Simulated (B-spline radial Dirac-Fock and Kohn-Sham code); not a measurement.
# Binding energies of No⁸¹⁺

System: No⁸¹⁺, [Ar] 3d3; nuclear rms radius 5.8989 fm (A = 259).

Input file task.json (cfg lists n, l and occupation; rrms is the nuclear radius in fm):

```json
{"items": [{
  "Z": 102,
  "q": 81,
  "cfg": [[1, 0, 2], [2, 0, 2], [2, 1, 6], [3, 0, 2], [3, 1, 6], [3, 2, 3]],
  "A": 259,
  "rrms": 5.8989,
  "do": ["binding"]
}]}
```

Run with: `python xray_run.py task.json out`

Method: multi-electron Dirac-Fock with separately optimised hole states, Breit and Lamb-shift corrections added in first order. Computed with a radial finite-basis atomic code. The model has no electron correlation. Energies are counted from the vacuum level.

All terms are in eV, carry their sign (relaxation lowers the binding energy) and add up to the binding energy; ⟨r⟩ is the mean radius of the orbital in the initial state.

```
subshell  −ε (Koopmans)  relaxation    Breit  self-energy  vacuum polarisation  binding energy  ⟨r⟩ (bohr)
      1s       157547.5      -51.54  -692.76      -528.38               155.47        156430.3       0.012
      2s        36412.6      -13.68   -91.26       -94.77                27.41         36240.3       0.048
   2p1/2        35504.3      -18.32  -148.77       -14.49                 4.85         35327.6       0.038
   2p3/2        28931.1      -12.65   -70.10        -9.47                -0.65         28838.2       0.049
      3s        13985.5       -1.91   -22.15       -24.48                 7.15         13944.2       0.120
   3p1/2        13605.4       -2.52   -35.87        -4.75                 1.48         13563.8       0.112
   3p3/2        11877.6       -1.65   -16.76        -3.27                -0.17         11855.7       0.130
      3d        11228.1       -2.22   -10.94         0.35                -0.19         11215.1       0.115
```

For the deepest level, K (1s), the Breit terms make up -0.443 % of the binding energy, QED -0.238 % and orbital relaxation -0.033 %.

Spin-orbit splittings: 2p 6489.4 eV, 3p 1708.1 eV.

Going to the tabulated ground configuration of the next ion removes an electron from M4,5 (3d), computed at 11215.1 eV. NIST lists 11410 ± 160 eV as the ionisation energy of this species (theoretical), +194.87 eV from the computed value. Where a p, d or f shell is open in either ion the computed value averages over both j values and all terms, while the table refers to the lowest levels; that difference holds spin-orbit splitting (largest in heavy or highly charged ions), term energies where several electrons share open shells, and correlation, and it can reach 10 % or more.
